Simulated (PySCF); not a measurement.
Isomers of C2H5F3OSi, mass 130.006 u with the commonest isotopes. Theory: CAM-B3LYP/def2-SVPD in PySCF (dipole) on a GFN2-xTB geometry, gas phase. One conformer each, none proved a minimum here; rigid rotors.

Question: Order these by dipole moment, largest first.
A. `[CH3:1][O:2][Si:3]([F:4])([F:5])[CH2:6][F:7]` with C1–O2–Si3–F4 -173°, O2–Si3–C6–F7 22°
B. `[OH:1][CH2:2][C:3]([F:4])([F:5])[SiH2:6][F:7]` with H–O1–C2–C3 164°, O1–C2–C3–F4 95°, C2–C3–Si6–F7 -51°
C. `[CH3:1][O:2][SiH2:3][C:4]([F:5])([F:6])[F:7]` with C1–O2–Si3–C4 180°

Answer: C (4.12 D), B (2.45 D), A (1.76 D).

Question: Order these by rotational constant B, largest first.
A. `[OH:1][CH2:2][C:3]([F:4])([F:5])[SiH2:6][F:7]` with H–O1–C2–C3 164°, O1–C2–C3–F4 95°, C2–C3–Si6–F7 -51°
B. `[CH3:1][O:2][SiH2:3][C:4]([F:5])([F:6])[F:7]` with C1–O2–Si3–C4 180°
C. `[CH3:1][O:2][Si:3]([F:4])([F:5])[CH2:6][F:7]` with C1–O2–Si3–F4 -173°, O2–Si3–C6–F7 22°

Answer: C (1918 MHz), A (1854 MHz), B (1243 MHz).

Question: Order these by radius of gyration √(Σ m r²/M), smallest first.
A. `[CH3:1][O:2][Si:3]([F:4])([F:5])[CH2:6][F:7]` with C1–O2–Si3–F4 -173°, O2–Si3–C6–F7 22°
B. `[CH3:1][O:2][SiH2:3][C:4]([F:5])([F:6])[F:7]` with C1–O2–Si3–C4 180°
C. `[OH:1][CH2:2][C:3]([F:4])([F:5])[SiH2:6][F:7]` with H–O1–C2–C3 164°, O1–C2–C3–F4 95°, C2–C3–Si6–F7 -51°

Answer: C (1.752 Å), A (1.812 Å), B (1.921 Å).

```csv
SMILES,point group,Ia (u·Å²),Ib (u·Å²),Ic (u·Å²),κ,μa (D),μb (D),μc (D)
CO[Si](F)(F)CF,C1,227.77,263.55,362.61,0.27,1.75,0.17,0.13
CO[SiH2]C(F)(F)F,near Cs,121.93,406.65,431.41,-0.95,3.83,1.53,0.00
OCC(F)(F)[SiH2]F,C1,191.06,272.56,334.36,-0.40,0.40,2.42,0.12
```

Time and hardware: 3 timed runs behind this (TDDFT CAM-B3LYP/def2-SVPD; inputs of 12 atoms) took 65 to 80 s of wall time each, on one thread of Arm Neoverse N1. The hosts were shared with other jobs.
